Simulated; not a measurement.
Start from `N=C(O)Cl` and change one atom or group to get `N=C(O)[O][InH2]`.

PBE0-D4/def2-TZVP geometries, multiplicity 1. Each molecule was computed in one conformer, which needn't be the lowest.

Elements past krypton have def2 core potentials.

| property | `N=C(O)Cl` |
| --- | --- |
| size of the dipole moment (PBE/def2-TZVPP) / D | 0.49 |
| LUMO energy (ωB97M-V/def2-TZVPP) / eV | 2.29 |
| LUMO energy (PBE0/def2-TZVPP) / eV | 0.14 |
| HOMO energy (PBE0/def2-TZVPP) / eV | -8.48 |
| HOMO–LUMO gap (ωB97M-V/def2-TZVPP) / eV | 13.05 |
| LUMO energy (B3LYP/def2-TZVPP) / eV | -0.13 |

(1) Give the same properties after the change, and the shifts. (An estimate is asked.)

Answers

(1) Computed: 
```json
{"property": "size of the dipole moment (PBE/def2-TZVPP) / D", "`N=C(O)[O][InH2]`": "3.68", "shift": "3.19"}
{"property": "LUMO energy (ωB97M-V/def2-TZVPP) / eV", "`N=C(O)[O][InH2]`": "-0.70", "shift": "-2.99"}
{"property": "LUMO energy (PBE0/def2-TZVPP) / eV", "`N=C(O)[O][InH2]`": "-2.19", "shift": "-2.33"}
{"property": "HOMO energy (PBE0/def2-TZVPP) / eV", "`N=C(O)[O][InH2]`": "-7.09", "shift": "1.39"}
{"property": "HOMO–LUMO gap (ωB97M-V/def2-TZVPP) / eV", "`N=C(O)[O][InH2]`": "8.72", "shift": "-4.33"}
{"property": "LUMO energy (B3LYP/def2-TZVPP) / eV", "`N=C(O)[O][InH2]`": "-2.50", "shift": "-2.37"}
```

With PBE0 the HOMO rises by 1.39 eV and the LUMO falls by 2.33 eV, so the gap narrows by about 3.72 eV. PBE moves the HOMO by 1.27 eV and ωB97M-V by 1.34 eV. Dipoles are sizes alone; their direction can turn.

B3LYP here is the variant with VWN-RPA as its local correlation; programs differ in this.

Positive LUMOs are unbound, so they and the gaps depend on the basis.

Wall times of runs on species here (6 to 9 atoms): PBE0-D4/def2-TZVPP single point (2 runs), 2 to 3.7 s each on 2 threads; B97M-V/def2-TZVPP single point (2 runs), 6 to 10 s each on 2 threads; PBE0-D4/def2-TZVP relaxation (2 runs), 9.5 to 20 s each on 2 threads, plus one NVIDIA H100 GPU for one of the runs; PBE0-D4/def2-TZVP vibrational analysis (2 runs), 58 s to 1.8 min each on 2 threads, plus one NVIDIA H100 GPU for one of the runs. They ran on AMD EPYC 7R13 or Arm Neoverse V1. The hosts and some GPUs were shared, and the program was a development build.
